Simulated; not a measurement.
`C=CCB(F)F` + NH₃ → `NB(F)F` + `C=CC` at 700 K and 1 bar (ligand exchange at a B–C bond).

Program: an electronic-structure code. Geometries: PBE0-D4/def2-TZVP. ΔE: electronic, gas phase. CCSD(T)/CBS adds triple-zeta CCSD(T) − MP2 to the extrapolated MP2 energy (def2 sets, frozen cores). This one scheme is used for every species. Each species was taken in one conformer, which may not be the lowest.

```
    species  CCSD(T)/CBS energy (Eh)  H − E (kJ/mol)  S (J/(mol·K))
`C=CCB(F)F`               -341.65908           286.5          461.6
        NH₃                -56.50880           116.9          226.5
   `NB(F)F`               -280.46129           143.7          340.7
     `C=CC`               -117.74610           260.0          340.6
```

H − E and S are ideal-gas, rigid-rotor, harmonic terms from PBE0-D4/def2-TZVP, for one conformer and one mirror image of each species. 1 Eh = 2625.50 kJ/mol, R = 8.31446 J/(mol·K).

By hand: ΔE, ΔH, ΔS and ΔG.

ΔE = (-280.46129) + (-117.74610) − (-341.65908) − (-56.50880) = -0.03951 Eh = -103.7 kJ/mol. Δ(H − E) = 143.7 + 260.0 − 286.5 − 116.9 = 0.3, so ΔH = -103.4 kJ/mol. ΔS = 340.7 + 340.6 − 461.6 − 226.5 = -6.8 J/(mol·K). ΔG = -103.4 − 700 × (-6.8)/1000 = -98.6 kJ/mol.

By hand: the equilibrium constant, and the temperature at which ΔG would vanish if ΔH and ΔS stayed fixed.

log₁₀ K = −ΔG/(RT ln 10) = 7.4. ΔG = 0 at ΔH/ΔS = 15206 K, far beyond where these terms or the molecules hold.

The number of gas molecules stays the same, so ΔS is small and ΔH decides. A doubt of 5 kJ/mol in ΔE shifts log₁₀ K by 0.4 here. Other conformers and mirror images would add mixing entropy, several J/(mol·K) or more a flexible species. Modes under 60 cm⁻¹, often nearly free rotors, make the harmonic entropy too high. These are equilibria of isolated gas molecules and say nothing of rates. Largest T1 diagnostic: 0.012 (customary marks: 0.02 for closed shells, 0.045 for open ones).

Wall-clock times of runs on species here (4 to 11 atoms): PBE0-D4/def2-TZVP relaxation (4 runs), 2.4 to 33 s each; PBE0-D4/def2-TZVP vibrational analysis (4 runs), 7.5 to 80 s each. They ran on 2 to 4 threads of AMD EPYC 7R13 or AMD EPYC 9R45 (where recorded). Some hosts were shared, and the program was a development build.
